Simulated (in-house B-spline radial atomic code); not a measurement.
Cm3+: [Rn] 5f7

All numbers are computed (Dirac-Kohn-Sham B97-1, spherical fractional occupations; Fermi nucleus of rms radius 5.81532 fm) with an all-electron radial atomic-structure program (B-spline basis), not measured.

Effective charges: Z_r = [3n² - l(l+1)]/(2<r>) from the radius, Z_e = n√(-2ε) from the energy, and Slater's rules. Values are occupation-weighted means over j. An effective charge above Z reflects the relativistic contraction of the inner shells.

```tsv
shell	electrons	ε (eV)	<r> (bohr)	Z_r	Z_e	Slater
1s	2	-128560	0.01281	117.10	97.20	95.70
2s	2	-24472	0.0529	113.42	84.82	91.85
2p	6	-20492	0.04975	100.51	77.62	91.85
3s	2	-6301.9	0.138	97.84	64.56	84.75
3p	6	-5185.1	0.1421	87.95	58.57	84.75
3d	10	-4085.1	0.1312	80.04	51.98	74.85
4s	2	-1675.5	0.2987	80.35	44.39	68.25
4p	6	-1304.2	0.3211	71.63	39.16	68.25
4d	10	-896.07	0.3351	62.67	32.46	56.85
4f	14	-500.86	0.3278	54.90	24.27	45.45
5s	2	-404.12	0.6147	61.00	27.25	38.35
5p	6	-284.35	0.6886	53.01	22.86	38.35
5d	10	-148.71	0.8066	42.77	16.53	24.85
6s	2	-82.433	1.346	40.11	14.77	12.30
6p	6	-52.421	1.637	32.38	11.78	12.30
5f	7	-30.307	1.209	26.06	7.46	15.90
```

The least bound orbital is 5f7/2 at -29.7 eV, while the most diffuse is 6p3/2 (<r> = 1.712 bohr against 1.223 bohr): energy order and size order differ.

Spin-orbit splittings of the orbital energies (j = l + 1/2 above j = l - 1/2 when positive): 2p 4739 eV, 3p 1106 eV, 3d 218.6 eV, 4p 295.5 eV, 4d 53.64 eV, 4f 14.45 eV, 5p 73.7 eV, 5d 11.08 eV, 6p 12.58 eV, 5f 1.406 eV.

For the 1s electron the small component carries 14.1 % of the norm, the zero-frequency Breit interaction raises the level by 594.1 eV, self-energy by 417.6 eV, and vacuum polarisation lowers it by 111.1 eV.

Caution: exact exchange at fractional occupations of open shells leaves self-interaction of up to several eV.

The calculation behind this took 3 s of wall time on one thread (processor not recorded).
